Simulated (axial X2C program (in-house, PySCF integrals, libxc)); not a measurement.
# Low determinants of Ac⁺

Computed with an in-house all-electron X2C program for linear molecules (integrals from PySCF), basis dyall-cv3z (cores contracted in-house), spin-free (one-electron X2C) and two-component (2c, atomic mean-field Coulomb and Gaunt terms). Energies in eV from the lowest row of each column (rows without correlated energies are left out; n/a marks j-coupled starts, which PBE0 does not hold); electrons by l are Mulliken totals of the Hartree–Fock solution, and PBE0 can relax to another configuration under the same block occupation. Coupled cluster uses truncated natural virtuals with an MP2 remainder. Frozen shells in the correlated columns: 5 s, 4 p, 3 d, 1 f.

The low spin-free determinants:

```csv
electrons by l,"M_S, M_L",HF,MP2,CCSD(T),PBE0
s14 p30 d30 f14,"0, 0",0.00,0.00,0.00,0.00
s13 p30 d31 f14,"1, 0",0.28,0.84,0.83,0.41
s13 p30 d31 f14,"1, 2",0.32,0.83,0.83,0.53
s13 p30 d31 f14,"1, 1",0.32,0.84,0.83,0.46
```

And the two-component ones:

| electrons by l | 2M_J | HF | MP2 | CCSD(T) | PBE0 |
| --- | --- | --- | --- | --- | --- |
| s14 p30 d30 f14 | 0 | 0.00 | 0.00 | 0.00 | 0.00 |
| s13 p30 d31 f14 | 2 | 0.23 | 0.67 | 0.69 | 0.35 |
| s13 p30 d31 f14 | 2 | 0.28 | 0.79 | 0.78 | 0.37 |
| s13 p30 d31 f14 | 4 | 0.35 | 0.84 | 0.82 | 0.50 |
| s13 p30 d31 f14 | 6 | 0.43 | 0.97 | 0.97 | 0.68 |

Tabulated ground level (NIST Atomic Spectra Database): J = 0; in such heavy atoms levels mix terms and configurations.

Single determinants need not be terms or J levels, so several rows can belong to one term; PBE0 has no current term and treats spin collinearly, and Hartree–Fock breaks spherical symmetry, which spreads rows that should be degenerate. The search is wide but not exhaustive and can miss a configuration; gaps between s and d configurations can be off by some tenths of an eV with this basis and core.

The run took 3.7 min on 1 thread of Arm Neoverse V1, on a shared host.
